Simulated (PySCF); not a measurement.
AtC: from constants to spectrum

PBE0 constants of AtC, ²Π (doublet), unpaired electrons π ↑ (At cc-pVTZ-PP with ECP60, C cc-pVTZ; scalar-relativistic core potentials (PySCF 2.14); masses 209.9871 and 12.0000 u):

```
ωe              : 606.9 cm⁻¹
ωexe            : 2.77 cm⁻¹
Be              : 0.32742 cm⁻¹
αe              : 0.00221 cm⁻¹
D (centrifugal) : 3.81e-07 cm⁻¹
De to At + C    : 2.76 eV
```

Problem. Give the vibrational terms G(v) and spacings up to v = 6.

Solution. G(v) = ωe(v+½) − ωexe(v+½)².

```tsv
v	G(v) (cm⁻¹)	G(v) − G(v−1)	Bv (cm⁻¹)
0	302.8		0.3263
1	904.1	601.4	0.3241
2	1499.9	595.8	0.3219
3	2090.2	590.3	0.3197
4	2675.0	584.7	0.3175
5	3254.2	579.2	0.3153
6	3827.8	573.7	0.3131
```

Problem. How well does the Morse estimate ωe²/(4ωexe) reproduce De, and what is D0?

Solution. It gives 4.12 eV, 149 % of the computed De. D0 = De − G(0) = 2.76 − 0.04 = 2.72 eV.

Spin–orbit coupling is left out, which matters for elements this heavy, above all for dissociation energies. The state is the lowest determinant that a PBE0 search found; another state may lie lower at other levels.
